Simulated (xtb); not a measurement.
xtb input (GFN2-xTB):

```bash
xtb mol.xyz --gfn 2 --sp --chrg 1 --uhf 1
```
mol.xyz:
```
2

Ge    -0.00000000    -0.00000000    -0.35685678
O      0.00000000     0.00000000     1.42742714
```

Output:

```
           -------------------------------------------------
          |                Calculation Setup                |
           -------------------------------------------------

           -------------------------------------------------
          |                 G F N 2 - x T B                 |
           -------------------------------------------------

        Reference                      10.1021/acs.jctc.8b01176
      * Hamiltonian:
        H0-scaling (s, p, d)           1.850000    2.230000    2.230000
        zeta-weighting                 0.500000
      * Dispersion:
        s8                             2.700000
        a1                             0.520000
        a2                             5.000000
        s9                             5.000000
      * Repulsion:
        kExp                           1.500000    1.000000
        rExp                           1.000000
      * Coulomb:
        alpha                          2.000000
        third order                    shell-resolved
        anisotropic                    true
        a3                             3.000000
        a5                             4.000000
        cn-shift                       1.200000
        cn-exp                         4.000000
        max-rad                        5.000000

          ...................................................
          :                      SETUP                      :
          :.................................................:
          :  # basis functions                  14          :
          :  # atomic orbitals                  13          :
          :  # shells                            5          :
          :  # electrons                         9          :
          :  max. iterations                   250          :
          :  Hamiltonian                  GFN2-xTB          :
          :  restarted?                      false          :
          :  GBSA solvation                  false          :
          :  PC potential                    false          :
          :  electronic temp.          300.0000000     K    :
          :  accuracy                    1.0000000          :
          :  -> integral cutoff          0.2500000E+02      :
          :  -> integral neglect         0.1000000E-07      :
          :  -> SCF convergence          0.1000000E-05 Eh   :
          :  -> wf. convergence          0.1000000E-03 e    :
          :  Broyden damping             0.4000000          :
          :  net charge                          1          :
          :  unpaired electrons                  1          :
          ...................................................

 iter      E             dE          RMSdq      gap      omega  full diag
   1     -3.5315094 -0.353151E+01  0.510E+01    2.16       0.0  T
   2     -3.9150614 -0.383552E+00  0.281E+01    7.67       1.0  T
   3     -5.4054378 -0.149038E+01  0.247E+01    5.12       1.0  T
   4     -5.0666239  0.338814E+00  0.242E+01    7.33       1.0  T
   5     -5.3594764 -0.292852E+00  0.710E+00    6.11       1.0  T
   6     -5.3853782 -0.259018E-01  0.443E+00    5.71       1.0  T
   7     -5.4078765 -0.224983E-01  0.627E-01    4.97       1.0  T
   8     -5.4078641  0.123819E-04  0.493E-01    4.97       1.0  T
   9     -5.4080855 -0.221385E-03  0.586E-01    4.91       1.0  T
  10     -5.4080691  0.163945E-04  0.543E-01    4.93       1.0  T
  11     -5.4080805 -0.114185E-04  0.192E-01    4.92       1.0  T
  12     -5.4080977 -0.171975E-04  0.465E-02    4.91       1.5  T
  13     -5.4080997 -0.201327E-05  0.206E-02    4.90       3.4  T
  14     -5.4080997 -0.590470E-10  0.331E-03    4.90      21.4  T
  15     -5.4080997 -0.278959E-08  0.465E-04    4.90     152.2  T
  16     -5.4080997 -0.195719E-10  0.775E-05    4.90     912.9  T

   *** convergence criteria satisfied after 16 iterations ***

         #    Occupation            Energy/Eh            Energy/eV
      -------------------------------------------------------------
         1        2.0000           -1.1118990             -30.2563
         2        2.0000           -0.9665288             -26.3006
         3        1.9995           -0.8261741             -22.4813
         4        1.9995           -0.8261741             -22.4813
         5        1.0010           -0.8124550             -22.1080 (HOMO)
         6                         -0.6324303             -17.2093 (LUMO)
         7                         -0.6324303             -17.2093
         8                         -0.5135762             -13.9751
         9                         -0.4732025             -12.8765
        10                         -0.4732025             -12.8765
       ...                                ...                  ...
        13                         -0.0145832              -0.3968
      -------------------------------------------------------------
                  HL-Gap            0.1800246 Eh            4.8987 eV
             Fermi-level           -0.7707138 Eh          -20.9722 eV

 SCC (total)                   0 d,  0 h,  0 min,  0.003 sec
 SCC setup                      ...        0 min,  0.000 sec (  4.349%)
 Dispersion                     ...        0 min,  0.000 sec (  0.990%)
 classical contributions        ...        0 min,  0.000 sec (  0.738%)
 integral evaluation            ...        0 min,  0.000 sec ( 14.805%)
 iterations                     ...        0 min,  0.002 sec ( 64.241%)
 molecular gradient             ...        0 min,  0.000 sec ( 10.924%)
 printout                       ...        0 min,  0.000 sec (  3.482%)

         :::::::::::::::::::::::::::::::::::::::::::::::::::::
         ::                     SUMMARY                     ::
         :::::::::::::::::::::::::::::::::::::::::::::::::::::
         :: total energy              -5.405053932594 Eh    ::
         :: gradient norm              0.085209829273 Eh/a0 ::
         :: HOMO-LUMO gap              4.898719004724 eV    ::
         ::.................................................::
         :: SCC energy                -5.408099692869 Eh    ::
         :: -> isotropic ES            0.116962347843 Eh    ::
         :: -> anisotropic ES         -0.001810333924 Eh    ::
         :: -> anisotropic XC         -0.000995826549 Eh    ::
         :: -> dispersion             -0.000405068829 Eh    ::
         :: repulsion energy           0.003045760276 Eh    ::
         :: add. restraining           0.000000000000 Eh    ::
         :: total charge               1.000000000000 e     ::
         :::::::::::::::::::::::::::::::::::::::::::::::::::::

           -------------------------------------------------
          |                Property Printout                |
           -------------------------------------------------

    * Orbital Energies and Occupations

         #    Occupation            Energy/Eh            Energy/eV
      -------------------------------------------------------------
         1        2.0000           -1.1118990             -30.2563
         2        2.0000           -0.9665288             -26.3006
         3        1.9995           -0.8261741             -22.4813
         4        1.9995           -0.8261741             -22.4813
         5        1.0010           -0.8124550             -22.1080 (HOMO)
         6                         -0.6324303             -17.2093 (LUMO)
         7                         -0.6324303             -17.2093
         8                         -0.5135762             -13.9751
         9                         -0.4732025             -12.8765
        10                         -0.4732025             -12.8765
        11                         -0.3819830             -10.3943
        12                         -0.3819830             -10.3943
Note: The following floating-point exceptions are signalling: IEEE_DENORMAL
normal termination of xtb
        13                         -0.0145832              -0.3968
      -------------------------------------------------------------
                  HL-Gap            0.1800246 Eh            4.8987 eV
             Fermi-level           -0.7707138 Eh          -20.9722 eV

     #   Z          covCN         q      C6AA      α(0)
     1  32 Ge       0.778     0.896   261.003    34.569
     2   8 O        0.778     0.104    13.813     4.981

 Mol. C6AA /au·bohr⁶  :        383.772600
 Mol. C8AA /au·bohr⁸  :      29015.212115
 Mol. α(0) /au        :         39.549912

Wiberg/Mayer (AO) data.
largest (>0.10) Wiberg bond orders for each atom

 ---------------------------------------------------------------------------
     #   Z sym  total        # sym  WBO       # sym  WBO       # sym  WBO
 ---------------------------------------------------------------------------
     1  32 Ge   1.958 --     2 O    1.958
     2   8 O    1.958 --     1 Ge   1.958
 ---------------------------------------------------------------------------

Topologies differ in total number of bonds
Writing topology from bond orders to xtbtopo.mol

molecular dipole:
                 x           y           z       tot (Debye)
 q only:        0.000       0.000      -0.324
   full:       -0.000       0.000      -1.544       3.926
molecular quadrupole (traceless):
                xx          xy          yy          xz          yz          zz
 q only:       -0.582       0.000      -0.582       0.000       0.000       1.164
  q+dip:       -1.747       0.000      -1.747      -0.000       0.000       3.494
   full:        0.232       0.000       0.232      -0.000       0.000      -0.465

           -------------------------------------------------
          | TOTAL ENERGY               -5.405053932594 Eh   |
          | GRADIENT NORM               0.085209829273 Eh/α |
          | HOMO-LUMO GAP               4.898719004724 eV   |
           -------------------------------------------------

------------------------------------------------------------------------
------------------------------------------------------------------------
 total:
 SCF:
```
